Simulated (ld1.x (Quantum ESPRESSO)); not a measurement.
## Po (Z = 84): variants of one TM potential

Base potential:

* Element: polonium
* Generator: ld1.x (Quantum ESPRESSO) 7.5
* Type: norm-conserving Troullier–Martins (Kleinman–Bylander form)
* Functional: PBEsol
* Relativity: fully relativistic
* Frozen core: [Xe] 4f14 5d10
* Valence charge: 6
* Reference configuration: 6s2 6p3 (charge +1)
* Partial waves: 6s (bound): rc 1.70 bohr; 6p (bound): rc 1.85 bohr
* Local potential: all-electron potential smoothed inside 1.55 bohr (lloc = -2)
* Core correction: none

Open shells are filled in proportion to 2j + 1 (rel_dist='average').

Cutoffs, loose and tight: the cutoffs (Ry, on a coarse ladder) from which the occupation-weighted sum of valence levels, in a spherical-Bessel basis at the reference potential, stays within 10 and 1 mRy of its value at 400 Ry. They do not see the model core or the augmentation charge, which bear on the density cutoff. Test errors are all-electron minus pseudo excitation energies from the reference, over the configurations 6s2 6p4; 6s2 6p2; 6s2 6p1; 6s0 6p6; 6s1 6p4; 6s2 6p0; 6s1 6p5. A dash means not determined; rows that change the core or the reference have their own tests. The largest error is taken over the tests solved by every variant that gives reliable tests at all: 6s0 6p6; 6s1 6p4; 6s1 6p5.

A true bound ghost makes a file unfit for plane-wave use even where its test errors are small: the radial tests pick states by their node count and pass the ghost by. Where a test does run into it, the solver fails or the error is huge.

```tsv
change	outcome	cutoff, loose	cutoff, tight	bound ghosts	largest test error (meV)
base	generated	35 Ry	70 Ry	s, d	+197
wave 6p (bound): rc 1.85 bohr becomes 6p (bound): rc 2.20 bohr	generated	30 Ry	60 Ry	s, d	+597
wave 6p (bound): rc 1.85 bohr becomes 6p (bound): rc 2.46 bohr	generated	30 Ry	60 Ry	s, d	+581
wave 6p (bound): rc 1.85 bohr becomes 6p (bound): rc 2.74 bohr	generated	30 Ry	60 Ry	s, d	+526
```

Task: What comes out with this change to the base: wave 6p (bound): rc 1.85 bohr becomes 6p (bound): rc 1.50 bohr?

Result: outcome: generated; cutoff, loose: 160 Ry; cutoff, tight: 260 Ry; bound ghosts: p3/2, s, d; largest test error (meV): +363.

Task: What comes out with this change to the base: wave 6p (bound): rc 1.85 bohr becomes 6p (bound): rc 1.24 bohr?

Result: outcome: failed: run_pseudo: Errors in PS-KS equation. Cause: the pseudo-atom solver did not find the valence states with the expected number of nodes, which is the usual sign of a ghost state.

Task: What comes out with this change to the base: wave 6p (bound): rc 1.85 bohr becomes 6p (bound): rc 1.90 bohr?

Result: outcome: generated; cutoff, loose: 30 Ry; cutoff, tight: 70 Ry; bound ghosts: s, d; largest test error (meV): +335.

Reading the sweep of the p radius (base included, trends over the rows without a ghost): Bound ghosts are found at 1.5, 1.85, 1.9, 2.2, 2.46, 2.74 bohr. Every judged row has one, so this setting neither creates nor removes them. The generation fails at 1.24 bohr.

Cost: 7 timed runs behind this (1 unconverged or failed) lasted 0.7 to 4.6 s of wall time each (median 4.2 s), on one thread (processor not recorded).
